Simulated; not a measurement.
Results of a calculation; reference values are marked as such.
Polarisability of neutral hassium, [Rn] 5f14 6d6 7s2, at imaginary frequency. Level of theory: non-relativistic Kohn-Sham, LB94 model potential, spin-polarised, spherical densities, point nucleus; open shells are filled with parallel spins first (spin-orbit coupling, left out, can overturn this in heavy ions); relativity is left out, which matters for an element this heavy (a radial shooting solver on a logarithmic mesh with Libxc functionals). Response by self-consistent Sternheimer equations with the Hartree and adiabatic LDA kernel.

| w (hartree) | alpha1(iw) (bohr^3) |
|---|---|
| 0.00266 | 76.62 |
| 0.0143 | 76.13 |
| 0.0360 | 73.52 |
| 0.0697 | 66.44 |
| 0.118 | 54.29 |
| 0.186 | 40.18 |
| 0.280 | 27.99 |
| 0.413 | 19.04 |
| 0.605 | 12.78 |
| 0.892 | 8.355 |
| 1.35 | 5.159 |
| 2.12 | 2.899 |
| 3.59 | 1.420 |
| 6.94 | 0.5538 |
| 17.5 | 0.1286 |

Static values: alpha1 = 76.64 bohr^3 (11.36 angstrom^3; uncoupled 159.5). C6 = 951.1, triple-dipole C9 = 49390 atomic units. One-pole (London) frequency 4 C6 / (3 alpha1^2) = 0.216 hartree, against 0.280 for minus the highest occupied eigenvalue. Recommended static value: 36 bohr^3 (Schwerdtfeger and Nagle, 2023 table).

The run behind this needed 3.2 s (wall time) on one thread (processor not recorded).
